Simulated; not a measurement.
`[CH3][AlH][CH]=O` + H₂S → `[CH3][AlH][SH]` + `C=O` at 500 K and 1 bar (ligand exchange at the Al–C bond).

Computed with an electronic-structure code on PBE0-D4/def2-TZVP structures; ΔE is electronic, products minus reactants. CCSD(T)/CBS adds triple-zeta CCSD(T) − MP2 to the extrapolated MP2 energy (def2 sets, frozen cores). This one scheme is used for every species. Each species was taken in one conformer, which may not be the lowest.

```json
{"species": "`[CH3][AlH][CH]=O`", "CCSD(T)/CBS energy (Eh)": "-396.26377", "H − E (kJ/mol)": "198.5", "S (J/(mol·K))": "406.4"}
{"species": "H₂S", "CCSD(T)/CBS energy (Eh)": "-398.97279", "H − E (kJ/mol)": "57.0", "S (J/(mol·K))": "224.0"}
{"species": "`[CH3][AlH][SH]`", "CCSD(T)/CBS energy (Eh)": "-680.89694", "H − E (kJ/mol)": "174.5", "S (J/(mol·K))": "371.2"}
{"species": "`C=O`", "CCSD(T)/CBS energy (Eh)": "-114.39408", "H − E (kJ/mol)": "87.9", "S (J/(mol·K))": "238.5"}
```

H − E and S are ideal-gas, rigid-rotor, harmonic terms from PBE0-D4/def2-TZVP, for one conformer and one mirror image of each species. 1 Eh = 2625.50 kJ/mol, R = 8.31446 J/(mol·K).

Task: By hand: ΔE, ΔH, ΔS and ΔG.

Result: ΔE = (-680.89694) + (-114.39408) − (-396.26377) − (-398.97279) = -0.05446 Eh = -143.0 kJ/mol. Δ(H − E) = 174.5 + 87.9 − 198.5 − 57.0 = 6.9, so ΔH = -136.1 kJ/mol. ΔS = 371.2 + 238.5 − 406.4 − 224.0 = -20.7 J/(mol·K). ΔG = -136.1 − 500 × (-20.7)/1000 = -125.8 kJ/mol.

Task: By hand: the equilibrium constant, and the temperature at which ΔG would vanish if ΔH and ΔS stayed fixed.

Result: log₁₀ K = −ΔG/(RT ln 10) = 13.1. ΔG = 0 at ΔH/ΔS = 6575 K, far beyond where these terms or the molecules hold.

ΔH outweighs TΔS. A doubt of 5 kJ/mol in ΔE shifts log₁₀ K by 0.5 here. Other conformers and mirror images would add mixing entropy, several J/(mol·K) or more a flexible species. Modes under 60 cm⁻¹, often nearly free rotors, make the harmonic entropy too high. These are equilibria of isolated gas molecules and say nothing of rates. Largest T1 diagnostic: 0.015 (customary marks: 0.02 for closed shells, 0.045 for open ones).

Wall times of runs on species here (3 to 9 atoms): PBE0-D4/def2-TZVP relaxation (4 runs), 0.6 to 45 s each; PBE0-D4/def2-TZVP vibrational analysis (4 runs), 2.9 s to 2.4 min each. They ran on 2 threads of Arm Neoverse V1 (where recorded). Some hosts were shared, so the times are rough. The program was a development build.
